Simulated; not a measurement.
Os4+, configuration [Xe] 4f14 5d4. All-electron calculation, scalar-relativistic Kohn-Sham, Wu-Cohen GGA, spin-polarised, spherical densities, finite nucleus; open shells are filled with parallel spins first (spin-orbit coupling, left out, can overturn this in heavy ions); Fermi nuclear charge, rms radius 5.4126 fm. Program: a radial shooting solver on a logarithmic mesh with Libxc functionals.

Radial electron density D(r) = 4 pi r^2 rho(r):

r (bohr),D(r) (e/bohr),spin D(r)
0.003154,42.21,-0.000523
0.004207,58.00,-0.000709
0.005566,75.10,-0.000906
0.007423,91.55,-0.00110
0.009822,102.2,-0.00129
0.0131,104.0,-0.00152
0.01733,97.83,-0.00182
0.02312,92.67,-0.00156
0.03059,101.6,0.00280
0.0408,125.8,0.0230
0.05398,141.0,0.0788
0.072,127.0,0.188
0.09526,109.0,0.299
0.1271,121.6,0.274
0.1681,126.2,0.0612
0.2242,86.68,-0.0105
0.2967,68.77,0.378
0.3957,81.44,0.594
0.5236,62.63,0.0874
0.6983,31.72,0.190
0.9239,19.54,1.84
1.232,12.49,3.30
1.63,5.556,2.73
2.175,1.532,1.14
2.877,0.2608,0.239
3.838,0.01985,0.0195
5.078,0.0005172,0.000516

D(r) has 4 maxima, at r = 0.0119, 0.0549, 0.152, 0.399 bohr, and minima at 0.0229, 0.0984, 0.283 bohr, inside which lie 1.89, 11.05, 29.92 electrons.

Timing: the calculation behind this took 0.36 s on one thread (processor not recorded).
